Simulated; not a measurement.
The gradient vanishes at this geometry of [C3H9OSi]+ (point group Cs).

```xyz
14

C      2.3533    -0.7573     0.2509
O      0.9807    -0.3516     0.2897
Si    -0.1625     0.1875    -0.7289
C     -0.8591     1.8433     0.1409
C     -1.7222    -1.0144    -0.4049
H      2.7587    -0.6844    -0.7563
H      2.4021    -1.7840     0.6181
H      2.9042    -0.1158     0.9410
H     -1.7415     2.1190    -0.4331
H     -1.0693     1.6056     1.1813
H     -0.0287     2.5397     0.0170
H     -1.8777    -1.0699     0.6703
H     -1.3868    -1.9563    -0.8409
H     -2.5511    -0.5612    -0.9449
```
Charge +1, spin multiplicity 3.

Q: Minimum or saddle, according to B3LYP (VWN5)/def2-TZVP, unrestricted?

A: Minimum. Vibrational wavenumbers (cm⁻¹): 60, 74, 112, 136, 144, 161, 227, 274, 341, 444, 612, 686, 704, 738, 768, 1038, 1100, 1156, 1163, 1206, 1396, 1400, 1414, 1422, 1454, 1458, 1487, 3031, 3038, 3039, 3103, 3144, 3157, 3160, 3180, 3183. At this level the state lies 76.1 kcal/mol above the end found at multiplicity 1. At this point <S²> = 2.01.
